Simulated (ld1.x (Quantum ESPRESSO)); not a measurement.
Pseudopotential generation for californium (Cf): TM, LDA (PZ), scalar-relativistic.

ld1.x (Quantum ESPRESSO) 7.5 was run on this input:

```
&input
   title='Cf', zed=98., rel=1, dft='PZ', iswitch=3,
   config='[Rn] 5f10 6d1 7s1 7p0',
   nld=4, rlderiv=2.95, eminld=-6.0, emaxld=5.0, deld=0.02
 /
 &inputp
   pseudotype=2, tm=.true., lloc=-1, rcloc=2.25,
   nlcc=.true., new_core_ps=.true., rcore=1.15,
   file_pseudopw='Cf.UPF', file_wfcaegen='ae.wfc', file_wfcncgen='nc.wfc', file_beta='beta', file_chi='chi'
 /
4
6S  1  0   2.00   0.00  2.35  2.35  0.0
6P  2  1   6.00   0.00  2.35  2.35  0.0
6D  3  2   1.00   0.00  2.70  2.70  0.0
5F  4  3  10.00   0.00  1.50  1.50  0.0
 &test
   configts(1)='5f10 6s2 6p6 6d1 7s1 7p0'
 /
```

Command:

```bash
ld1.x < Cf.in > Cf.out
```

Output (shortened: banner, matrices, multipoles, cross overlaps and the repeated all-electron block are left out):

```
Program LD1 v.7.5
     --------------------------- All-electron run ----------------------------

     Cf
     scalar relativistic calculation

     atomic number is 98.00
     dft =PZ   lsd =0 sic =0 latt =0  beta=0.20 tr2=1.0E-14
     Exchange-correlation= PZ
                           (   1   1   0   0   0   0   0)
     mesh =1297 r(mesh) = 100.99111 a.u. xmin = -7.00 dx = 0.01250
     1 Ry =  13.60569312 eV, c = 137.03599908

     n l     nl                  e(Ry)          e(Ha)          e(eV)
     1 0     1S 1( 2.00)     -9976.4755     -4988.2377   -135736.8637
     2 0     2S 1( 2.00)     -1911.9364      -955.9682    -26013.2199
     2 1     2P 1( 6.00)     -1547.9857      -773.9929    -21061.4186
     3 0     3S 1( 2.00)      -492.2421      -246.1210     -6697.2945
     3 1     3P 1( 6.00)      -392.8259      -196.4130     -5344.6690
     4 0     4S 1( 2.00)      -129.8235       -64.9117     -1766.3381
     4 1     4P 1( 6.00)       -97.4732       -48.7366     -1326.1898
     3 2     3D 1(10.00)      -315.4607      -157.7304     -4292.0621
     5 0     5S 1( 2.00)       -29.5872       -14.7936      -402.5539
     5 1     5P 1( 6.00)       -19.2573        -9.6287      -262.0091
     4 2     4D 1(10.00)       -68.0442       -34.0221      -925.7882
     6 0     6S 1( 2.00)        -4.1401        -2.0700       -56.3286
     5 2     5D 1(10.00)        -9.2813        -4.6407      -126.2789
     4 3     4F 1(14.00)       -37.8803       -18.9402      -515.3882
     6 1     6P 1( 6.00)        -1.7741        -0.8870       -24.1379
     5 3     5F 1(10.00)        -0.2955        -0.1478        -4.0209
     6 2     6D 1( 1.00)        -0.0701        -0.0350        -0.9535
     7 0     7S 1( 1.00)        -0.3093        -0.1546        -4.2078
     7 1     7P 1( 0.00)        -0.0790        -0.0395        -1.0747

     final scf error:  6.1E-15 reached in  26 iterations

     Etot =  -65859.247930 Ry,  -32929.623965 Ha, -896060.716652 eV

     Ekin =   79969.133675 Ry,   39984.566838 Ha, 1088035.492099 eV
     Encl = -169090.582808 Ry,  -84545.291404 Ha,-2300594.579678 eV
     Eh   =   24291.202806 Ry,   12145.601403 Ha,  330498.650963 eV
     Exc  =   -1029.001603 Ry,    -514.500802 Ha,  -14000.280036 eV

     normalization and overlap integrals

     s(1S/1S) =  1.000000  <r> =   0.0124  <r2> =    0.0002  r(max) =   0.0072
     s(2S/2S) =  1.000000  <r> =   0.0519  <r2> =    0.0032  r(max) =   0.0435
     s(2P/2P) =  1.000000  <r> =   0.0494  <r2> =    0.0030  r(max) =   0.0379
     s(3S/3S) =  1.000000  <r> =   0.1342  <r2> =    0.0207  r(max) =   0.1243
     s(3P/3P) =  1.000000  <r> =   0.1401  <r2> =    0.0228  r(max) =   0.1291
     s(4S/4S) =  1.000000  <r> =   0.2888  <r2> =    0.0941  r(max) =   0.2767
     s(4P/4P) =  1.000000  <r> =   0.3142  <r2> =    0.1121  r(max) =   0.2982
     s(3D/3D) =  1.000000  <r> =   0.1279  <r2> =    0.0191  r(max) =   0.1057
     s(5S/5S) =  1.000000  <r> =   0.5883  <r2> =    0.3869  r(max) =   0.5641
     s(5P/5P) =  1.000000  <r> =   0.6668  <r2> =    0.4991  r(max) =   0.6313
     s(4D/4D) =  1.000000  <r> =   0.3249  <r2> =    0.1213  r(max) =   0.3020
     s(6S/6S) =  1.000000  <r> =   1.3004  <r2> =    1.8923  r(max) =   1.1794
     s(5D/5D) =  1.000000  <r> =   0.7730  <r2> =    0.6788  r(max) =   0.7065
     s(4F/4F) =  1.000000  <r> =   0.3157  <r2> =    0.1159  r(max) =   0.2567
     s(6P/6P) =  1.000000  <r> =   1.6638  <r2> =    3.1348  r(max) =   1.4406
     s(5F/5F) =  1.000000  <r> =   1.2079  <r2> =    1.8610  r(max) =   0.8737
     s(6D/6D) =  1.000000  <r> =   4.0289  <r2> =   21.0225  r(max) =   2.4658
     s(7S/7S) =  1.000000  <r> =   3.9246  <r2> =   17.5776  r(max) =   3.2464
     s(7P/7P) =  1.000000  <r> =   6.4170  <r2> =   47.7785  r(max) =   5.1553

     ------------------------ End of All-electron run ------------------------

     --------------------- Generating NC pseudopotential ---------------------

      Generating local potential from pseudized AE potential:
      Matching radius rcloc =   2.2500

      Local pseudo, rcloc= 2.259 Estimated cut-off energy=     4.93 Ry

      Computing core charge for nlcc:

       r > 1.15 : true rho core
      Core charge pseudized with two Bessel functions
      Integrated core pseudo-charge :  22.37

      Wfc   6S  rcut= 2.375  Using Troullier-Martins method

      Wfc   6P  rcut= 2.375  Using Troullier-Martins method

      Wfc   6D  rcut= 2.691  Using Troullier-Martins method

      Wfc   5F  rcut= 1.514  Using Troullier-Martins method

     ------------------- End of pseudopotential generation -------------------

     Computing logarithmic derivative in   2.95590
     Computing logarithmic derivative in   2.95590
     Computing the partial wave expansion
     R is outside the sphere for l=    0 j= 0.00
     R is outside the sphere for l=    1 j= 0.00
     R is outside the sphere for l=    2 j= 0.00
     R is outside the sphere for l=    3 j= 0.00

     ---------------------- Testing the pseudopotential ----------------------

     Cf
     scalar relativistic calculation

     atomic number is 98.00   valence charge is 20.00
     dft =PZ   lsd =0 sic =0 latt =0  beta=0.20 tr2=1.0E-14
     mesh =1297 r(mesh) = 100.99111 xmin = -7.00 dx = 0.01250

     n l     nl             e AE (Ry)        e PS (Ry)    De AE-PS (Ry)
     4 3     5F   1(10.00)       -0.29553       -0.29553       -0.00000
     1 0     6S   1( 2.00)       -4.14007       -4.14007       -0.00000
     2 1     6P   1( 6.00)       -1.77410       -1.77410        0.00000
     3 2     6D   1( 1.00)       -0.07008       -0.07008       -0.00000
     2 0     7S   1( 1.00)       -0.30927       -0.28264       -0.02663  !
     3 1     7P   1( 0.00)       -0.07899       -0.07835       -0.00064

     eps = 5.6E-15  iter = 21

     Etot =  -65859.247930 Ry,  -32929.623965 Ha, -896060.716652 eV
     Etotps =  -314.645081 Ry,    -157.322541 Ha,   -4280.964421 eV

     Ekin =     173.840289 Ry,      86.920145 Ha,    2365.217629 eV
     Encl =    -535.586700 Ry,    -267.793350 Ha,   -7287.028286 eV
     Ehrt =     237.803621 Ry,     118.901811 Ha,    3235.483092 eV
     Ecxc =     -95.156280 Ry,     -47.578140 Ha,   -1294.667150 eV
     (Ecc =     -59.225728 Ry,     -29.612864 Ha,    -805.807080 eV)
     Epseu=     -95.546011 Ry,     -47.773006 Ha,   -1299.969707 eV

     ---------------------- End of pseudopotential test ----------------------
```

The potential misses its own reference levels by up to 0.4 eV. ld1.x takes every shell without a wave as core, so the model core holds the 7s electrons as well and exchange and correlation see them twice. This cancels in the reference configuration, but the file is broken for other ones, and its errors say nothing about a proper core correction.

Generation and configuration tests took about 2.5 s on one core of a shared server CPU.
